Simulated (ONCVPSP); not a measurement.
**Building the ONCV potential for I (Z = 53) (PBE, scalar-relativistic).**

ONCVPSP 4.0.1 input, shortened (lines: element, Z, core and valence counts, functional; n l f; lmax; l rc ep ncon nbas qcut; lloc lpopt rc5 dvloc0; l nproj debl; icmod fcfact rcfact), PBE, scalar-relativistic:

```
  I 53.00    6    5        4      upf
    1    0    2.00
    2    0    2.00
    2    1    6.00
    3    0    2.00
    3    1    6.00
    3    2   10.00
    4    0    2.00
    4    1    6.00
    4    2   10.00
    5    0    1.50
    5    1    5.50
    2
    0    1.40    0.00    4    9    8.20
    1    1.55    0.00    3    7    6.90
    2    1.40    0.00    4    9   10.00
    4    5    1.25    6.00
    0    2    0.40
    1    2    0.40
    2    3    3.10
    2    0.50    0.70
```

All-electron outer shells of the reference configuration (PBE, scalar-relativistic, ld1.x):

```csv
shell,level (eV),outermost node (bohr),outermost maximum (bohr)
3p,-860.06,0.13,0.28
3d,-606.67,–,0.23
4s,-181.29,0.37,0.68
4p,-128.26,0.37,0.72
4d,-50.94,0.35,0.78
5s,-17.77,0.88,1.70
5p,-7.36,0.96,2.02
```

What the tests gave:

| Item | Value |
| --- | --- |
| Cutoffs needed | 42 Ha and 60 Ha (the cutoffs (Ha) at which the residual kinetic energy of the hardest occupied pseudo-wave falls to 1 and 0.1 mHa per electron) |
| Ghost test | no bound ghost flagged; no localised positive-energy state flagged |
| Largest excitation error | -778 meV (all-electron minus pseudo) for 4s1 4p6 4d10 5s2 5p5, out of 4 test configurations |
| rms error of d²Exc/dni dnj | 4.63 mHa without and 1.94 mHa with the model core |

Generation and tests took about 5.2 s on one core of a shared server CPU.
